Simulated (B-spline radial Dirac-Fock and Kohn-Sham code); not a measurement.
**Magnetic form factor of the 5f shell of Md**

System: neutral mendelevium in the configuration [Rn] 5f11 6d2 7s2 (an excited configuration).

Input of the calculation (task.json; shells as n, l, electrons):

```json
{"items": [{
  "Z": 101,
  "q": 0,
  "cfg": [[1, 0, 2], [2, 0, 2], [2, 1, 6], [3, 0, 2], [3, 1, 6], [3, 2, 10], [4, 0, 2], [4, 1, 6], [4, 2, 10], [4, 3, 14], [5, 0, 2], [5, 1, 6], [5, 2, 10], [5, 3, 11], [6, 0, 2], [6, 1, 6], [6, 2, 2], [7, 0, 2]],
  "A": 258,
  "rrms": 5.8921,
  "do": ["scatter"],
  "s": [0.0, 0.05, 0.1, 0.15, 0.2, 0.25, 0.3, 0.35, 0.4, 0.45, 0.5, 0.6, 0.7, 0.8, 0.9, 1.0, 1.1, 1.2, 1.4, 1.6, 1.8, 2.0, 2.5, 3.0, 3.5, 4.0, 5.0, 6.0],
  "pz": [0, 0.1, 0.2, 0.3, 0.4, 0.5, 0.6, 0.8, 1.0, 1.2, 1.4, 1.6, 1.8, 2.0, 2.5, 3.0, 4.0, 5.0, 7.0, 10.0, 15.0, 20.0, 30.0, 40.0, 60.0, 100.0],
  "hv_scatter": [1000, 2000, 8047.8, 20000, 30000, 50000, 100000, 1000000]
}]}
```

Run with: `python xray_run.py task.json out`

Model: Dirac-Fock orbitals of the configuration average with a finite nucleus. Program: a radial atomic solver. ⟨j_K⟩ is the integral of the 5f radial density with the spherical Bessel function j_K(4πsr), s = sin θ/λ.

| s (Å⁻¹) | ⟨j0⟩ | ⟨j2⟩ | ⟨j4⟩ | ⟨j6⟩ |
| --- | --- | --- | --- | --- |
| 0 | 1.0000 | 0.0000 | 0.0000 | 0.0000 |
| 0.05 | 0.9781 | 0.0087 | 0.0000 | 0.0000 |
| 0.1 | 0.9155 | 0.0330 | 0.0005 | 0.0000 |
| 0.15 | 0.8213 | 0.0680 | 0.0025 | 0.0001 |
| 0.2 | 0.7071 | 0.1074 | 0.0068 | 0.0003 |
| 0.25 | 0.5850 | 0.1452 | 0.0140 | 0.0011 |
| 0.3 | 0.4650 | 0.1770 | 0.0240 | 0.0025 |
| 0.35 | 0.3545 | 0.2001 | 0.0362 | 0.0049 |
| 0.4 | 0.2579 | 0.2136 | 0.0496 | 0.0083 |
| 0.45 | 0.1772 | 0.2178 | 0.0632 | 0.0127 |
| 0.5 | 0.1127 | 0.2139 | 0.0761 | 0.0179 |
| 0.6 | 0.0274 | 0.1881 | 0.0967 | 0.0302 |
| 0.7 | -0.0124 | 0.1494 | 0.1083 | 0.0429 |
| 0.8 | -0.0230 | 0.1083 | 0.1104 | 0.0542 |
| 0.9 | -0.0178 | 0.0714 | 0.1047 | 0.0626 |
| 1 | -0.0060 | 0.0418 | 0.0936 | 0.0675 |
| 1.1 | 0.0066 | 0.0205 | 0.0795 | 0.0690 |
| 1.2 | 0.0170 | 0.0066 | 0.0643 | 0.0675 |
| 1.4 | 0.0281 | -0.0044 | 0.0364 | 0.0579 |
| 1.6 | 0.0279 | -0.0025 | 0.0163 | 0.0440 |

Radial moments of the shell: ⟨r²⟩ = 1.207, ⟨r⁴⟩ = 2.875, ⟨r⁶⟩ = 13.24 in powers of bohr.
